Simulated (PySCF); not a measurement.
[V(CN)6]3-: what the settings change

The complex [V(CN)6]3- (charge -3) contains V(III), shell d2. The structure is a PBE0-D3(BJ)/def2-SVP, IEF-PCM water geometry optimised for multiplicity 3; coordination octahedral, point group Oh, metal–donor distances 2.13 Å.

```
13

V     0.0000    0.0000    0.0000
C     2.1301    0.0000    0.0000
N     3.2988    0.0000    0.0000
C    -2.1301    0.0000    0.0000
N    -3.2988    0.0000    0.0000
C     0.0000    2.1301    0.0000
N     0.0000    3.2988    0.0000
C     0.0000   -2.1301    0.0000
N     0.0000   -3.2988    0.0000
C     0.0000    0.0000    2.1301
N     0.0000    0.0000    3.2988
C     0.0000    0.0000   -2.1301
N     0.0000    0.0000   -3.2988
```

Method (PySCF 2.14, density fitting): CASSCF(2,5) with orbitals averaged over all microstates of the shell, strongly contracted NEVPT2 on the averaged canonical orbitals; basis x2c-TZVPall on the metal, x2c-SVPall elsewhere; spin-free X2C; IEF-PCM water; spin-orbit coupling by state interaction with the mean-field operator over all roots.

Base run: NEVPT2 ground state 3T1g, next 1T2g at 10409, then 1Eg at 10546 cm⁻¹, 10Dq(CASSCF) 22903, B(CASSCF) 873, ζ 181 cm⁻¹, μeff(300 K) 2.75 μB.

Problem. What happens with orbitals averaged over the highest spin alone?

Solution. NEVPT2 ground state 3T1g, next 1T2g at 10524, then 1Eg at 10660 cm⁻¹, 10Dq(CASSCF) 22880, B(CASSCF) 888, ζ 184 cm⁻¹, μeff(300 K) 2.74 μB.

The ground state is orbitally degenerate in this regular structure, which would distort (Jahn–Teller), so its moment is that of the undistorted model. NEVPT2 lifts 3T2g from 21238 to 25434 cm⁻¹; on the d shell alone it tends to overshoot states that fill the eg-type orbitals. An active orbital has only 0.74 squared overlap with the free ion's shell, so the metal shell alone is a small active space here. NEVPT2 on the d shell alone tends to put d–d bands too high for such charged or covalently bound ions.

Time and hardware: of two timed runs behind this (inputs of 13 atoms), the shorter needed 23 s of wall time and the longer 29 s, on one thread of Arm Neoverse V2. The hosts were shared, so the times are rough.
